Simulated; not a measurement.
Results of a calculation; reference values are marked as such.
Species: Ru10+. Configuration: [Ar] 3d9 4s2 4p5 (not the ground configuration). Level of theory: scalar-relativistic Kohn-Sham, PBE, spin-polarised, spherical densities, finite nucleus; open shells are filled with parallel spins first (spin-orbit coupling, left out, can overturn this in heavy ions); Fermi nuclear charge, rms radius 4.4809 fm (a radial shooting solver on a logarithmic mesh with Libxc functionals).

Normalised radial functions P(r) = r R(r), r in bohr:

```
   r/bohr * 3p down, o 3d down, + 4p down (the largest magnitude, 1.72, reaches the edge; | marks zero, & curves that meet)
 0.004557                             &
 0.005839                             &*
 0.007483                             &*
 0.009666                             o&
  0.01239                             o+*
    0.016                             o+ *
   0.0205                             o + *
  0.02628                             o  +  *
  0.03394                             |o  +    *
  0.04349                             | o  +     *
  0.05618                             |  o  +       *
    0.072                             |    o +       *
  0.09226                             |     + o     *
   0.1192                             |   +     * o
   0.1527                             +*               o
   0.1973                   *   +     |                     o
   0.2528        *          +         |                        o
    0.324  *                +         |                         o
   0.4185   *                    +    |                      o
   0.5363          *                  |    +           o
   0.6927                   *         |         o   +
   0.8877                         *   |   o              +
    1.138                            *|o              +
    1.469                             &        +
    1.883                             &   +
    2.432                             &+
    3.117                             &
```

3p down: eigenvalue -655.87 eV, 1 radial node at r = 0.157 bohr, <r> = 0.397 bohr, 90 % of the charge inside 0.598 bohr. 3d down: eigenvalue -483.52 eV, 0 radial nodes, <r> = 0.375 bohr, 90 % of the charge inside 0.593 bohr. 4p down: eigenvalue -216.92 eV, 2 radial nodes at r = 0.150, 0.477 bohr, <r> = 0.978 bohr, 90 % of the charge inside 1.41 bohr.

Timing: the calculation behind this took 0.13 s (wall time) on one thread (processor not recorded).
